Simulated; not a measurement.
Input (RI-MP2/cc-pV(T+d)Z): A basis named .json is the Basis Set Exchange file of that set.

Input:
```yaml
crystal:
  periodic: [false, false, false]
  atoms:
    - {symbol: Si, position_ang: [-1.13071627, -0.21437975, -0.19786288]}
    - {symbol: Cl, position_ang: [1.10415170, 0.11806772, 0.10161408]}
    - {symbol: H, position_ang: [-1.48225327, 1.28364396, -0.26245164]}
    - {symbol: H, position_ang: [-1.45829783, -0.28947871, 1.30509270]}
basis:
  gaussian:
    orbitals: cc-pV_T+d_Z.json
    fitting: {mean_field: def2-universal-jkfit, correlation: cc-pVTZ-RIFIT.json}
total_charge: -1
magnetization: {spin_polarized: false}
correlation: {method: mp2, electrons: outside_noble_gas}
```

Output:

```
WARN dft: RAYON_NUM_THREADS=1 ignored (pool sized by the plan → 1); use --threads N
Functional definition: HF
integrals: 0.03 GiB planned
292 factors; integrals over basis functions are off by at most 1.4e0 eV
304 factors; integrals over basis functions are off by at most 7.9e-1 eV
mean field: 0.17 GiB planned
mean field evaluation 1: about -20398.4993 eV, gradient 1.5e1 eV
mean field evaluation 2: about -20399.2419 eV, gradient 6.4e0 eV
mean field evaluation 4: about -20399.3583 eV, gradient 3.0e-1 eV
mean field evaluation 8: about -20399.3592 eV, gradient 1.6e-6 eV
mean field -20399.35916011 eV, -749.6626219517 hartree, gradient 1.6e-6 eV, S^2 0.000000; 0 other end points of the search recorded, 0 dependent functions left out
10 core orbitals not correlated
reference -20399.35916011 eV, -749.6626219517 hartree; 7, 7 occupied and 89, 89 virtual orbitals, 304 factors
second order -8.84130838 eV of doubles, -0.00000000 eV of singles
Total energy: -20408.20046848 eV, -749.9875340417 hartree
```
